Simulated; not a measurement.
The numbers below are computed, except where a source is named.
Species: Sm33+. Configuration: [Ar] 3d10 4s1 (the NIST ground configuration). Code: a radial shooting solver on a logarithmic mesh with Libxc functionals. Model: scalar-relativistic Kohn-Sham, AM05, spin-polarised, spherical densities, finite nucleus; open shells are filled with parallel spins first (spin-orbit coupling, left out, can overturn this in heavy ions); Fermi nuclear charge, rms radius 5.0819 fm.

Radial electron density D(r) = 4 pi r^2 rho(r):

```
   r/bohr * D(r) (the largest magnitude, 105, reaches the edge; | marks zero)
0.0008095 |*
 0.001029 | *
 0.001308 |  *
 0.001663 |   *
 0.002114 |     *
 0.002688 |        *
 0.003417 |            *
 0.004343 |                *
 0.005566 |                      *
 0.007075 |                            *
 0.008995 |                                  *
  0.01143 |                                       *
  0.01454 |                                          *
  0.01848 |                                         *
  0.02349 |                                       *
  0.02986 |                                    *
  0.03796 |                                       *
  0.04826 |                                              *
  0.06135 |                                                     *
  0.07799 |                                                      *
  0.09915 |                                              *
    0.126 |                                       *
   0.1602 |                                         *
   0.2037 |                                             *
    0.261 |                                    *
   0.3318 |                  *
   0.4218 |      *
   0.5363 | *
   0.6817 |*
   0.8667 *
    1.102 *
    1.401 *
```

D(r) has 3 maxima, at r = 0.0157, 0.0703, 0.200 bohr, and minima at 0.0306, 0.133 bohr, inside which lie 1.96, 11.21 electrons.

The calculation behind this took 0.16 s (wall time) on one thread (processor not recorded).
